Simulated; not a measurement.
Results of a calculation; reference values are marked as such.
Species: the ruthenium ion Ru3+. Configuration: [Kr] 4d4 5p1 (not the ground configuration).

Level of theory: Dirac Kohn-Sham, PBEsol, spin-unpolarised, spherical densities, finite nucleus; open shells fill j = l - 1/2 first; Fermi nuclear charge, rms radius 4.4809 fm (a radial shooting solver on a logarithmic mesh with Libxc functionals).

Energy parts (eV):
total: -123172.921
kinetic: 128171.341
electron-nucleus: -296380.684
Hartree: 48571.077
exchange-correlation: -3534.656

Orbitals (lengths in bohr, moments of r in powers of bohr; <r^-3> diverges for s and p1/2):
orbital,occ.,eigenvalue (eV),<r>,<r^-3>
1s1/2,2,-21953.95,0.03345,-
2s1/2,2,-3192.392,0.1454,-
2p1/2,2,-2953.544,0.1237,-
2p3/2,4,-2822.755,0.1284,2799
3s1/2,2,-596.4660,0.4027,-
3p1/2,2,-503.8306,0.3957,-
3p3/2,4,-481.6176,0.4064,482.4
3d3/2,4,-317.5452,0.3820,72.10
3d5/2,6,-313.2132,0.3855,68.41
4s1/2,2,-116.6815,1.005,-
4p1/2,2,-88.5741,1.079,-
4p3/2,4,-84.9924,1.107,77.99
4d3/2,4,-42.2455,1.386,7.615
4d5/2,0,-41.7982,1.397,7.196
5p1/2,1,-24.4030,2.801,-
5p3/2,0,-23.8598,2.858,11.91

The highest occupied level is 5p1/2 at -24.403 eV. The configuration is held as typed, so some empty levels lie below it. The electron density at the nucleus is 1.099e+05 e/bohr^3.

The calculation behind this took 0.16 s on one thread (processor not recorded).
